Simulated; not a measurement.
Coulomb parameter of the 6d shell of the dubnium ion Db+ in the model configuration [Rn] 5f14 6d1 7s2 7p1, as a second difference U = [E(n + 0.5) + E(n - 0.5) - 2 E(n)] / (0.5)^2 with all orbitals relaxed. "Bare": the charge of the atom changes with n. "Screened": the 7p shell takes up the change at fixed total charge, which measures U(6d,6d) + U(7p,7p) - 2 U(6d,7p). Calculated with a radial shooting solver on a logarithmic mesh with Libxc functionals: scalar-relativistic Kohn-Sham, PBE, spin-unpolarised, spherical densities, point nucleus.

case                       configuration  E - E(n) (eV)
start              [Rn] 5f14 6d1 7s2 7p1          0.000
bare +0.5        [Rn] 5f14 6d1.5 7s2 7p1         -5.465
bare -0.5        [Rn] 5f14 6d0.5 7s2 7p1          7.660
screened +0.5  [Rn] 5f14 6d1.5 7s2 7p0.5         -2.474
screened -0.5  [Rn] 5f14 6d0.5 7s2 7p1.5          2.803

U(bare) = 8.779 eV, U(screened by 7p) = 1.318 eV, against the Slater integral F0(6d,6d) = 11.287 eV with frozen orbitals.

Timing: 5 timed runs behind this took 0.24 to 0.25 s of wall time each (median 0.24 s), on one thread (processor not recorded).
